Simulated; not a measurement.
The numbers below are computed, except where a source is named.
Species: Po+. Configuration: [Hg] 6p3.

Code: a radial shooting solver on a logarithmic mesh with Libxc functionals. Model: scalar-relativistic Kohn-Sham, PBEsol, spin-polarised, spherical densities, point nucleus; open shells are filled with parallel spins first (spin-orbit coupling, left out, can overturn this in heavy ions).

Energy parts (hartree):
| part | energy |
|---|---|
| total | -22186.6183 |
| kinetic | 25267.1149 |
| electron-nucleus | -55519.3135 |
| Hartree | 8462.3954 |
| exchange-correlation | -396.8152 |

Orbitals (lengths in bohr, moments of r in powers of bohr; r(90%) holds 90 % of the orbital's charge):
orbital  occ.  eigenvalue (hartree)      <r^2>      <r>  r(90%)
1s up       1             -3427.516  0.0003353  0.01553  0.0285
1s down     1             -3427.514  0.0003353  0.01553  0.0285
2s up       1             -618.8640   0.005072  0.06537   0.102
2s down     1             -618.8632   0.005072  0.06537   0.102
2p up       3             -527.8409   0.004360  0.05968  0.0975
2p down     3             -527.8396   0.004360  0.05968  0.0975
3s up       1             -150.4264    0.03258   0.1687   0.248
3s down     1             -150.4253    0.03258   0.1687   0.248
3p up       3             -124.5237    0.03397   0.1711   0.256
3p down     3             -124.5224    0.03397   0.1711   0.256
3d up       5             -98.94353    0.02815   0.1551   0.240
3d down     5             -98.94239    0.02815   0.1551   0.240
4s up       1             -35.20895     0.1545   0.3701   0.530
4s down     1             -35.20712     0.1545   0.3701   0.530
4p up       3             -26.72618     0.1777   0.3955   0.572
4p down     3             -26.72421     0.1777   0.3955   0.572
4d up       5             -17.16872     0.1980   0.4144   0.616
4d down     5             -17.16650     0.1980   0.4144   0.616
4f up       7              -6.67448     0.2191   0.4291   0.677
4f down     7              -6.67198     0.2190   0.4290   0.677
5s up       1              -6.62943     0.7326   0.8089    1.15
5s down     1              -6.62429     0.7325   0.8089    1.15
5p up       3              -4.21240     0.9553   0.9210    1.32
5p down     3              -4.20713     0.9532   0.9202    1.32
5d up       5              -1.53486      1.600    1.178    1.76
5d down     5              -1.52076      1.567    1.167    1.74
6s up       1              -0.94568      4.598    2.024    2.92
6s down     1              -0.87761      4.490    1.997    2.89
6p up       3              -0.50730      7.629    2.598    3.80
6p down     0              -0.42668      7.832    2.623    3.88
6d up       0              -0.13964      25.43    4.686    7.14
7s up       0              -0.19535      29.78    5.155    7.41

The highest occupied level is 6p up at -13.804 eV. Spin moment in Bohr magnetons: 3. Summed over all electrons, <r^2> = 62.01 bohr^2, which gives a Langevin (diamagnetic) susceptibility term of -49.1 x 10^-6 cm^3/mol. For comparison, the ionisation energy in NIST's Atomic Spectra Database is 19 eV (semi-empirical). In exact Kohn-Sham theory the highest level is minus the ionisation energy, but local and semilocal functionals leave it too shallow, through self-interaction and a potential that decays too fast; potentials with the right tail come closer. The density falls to 0.001 e/bohr^3 at r = 4.32 bohr.

Run on one thread of a shared host, so times are rough (Arm Neoverse V2): 0.36 s of CPU time, 0.36 s wall, 15 iterations on 2686 mesh points.
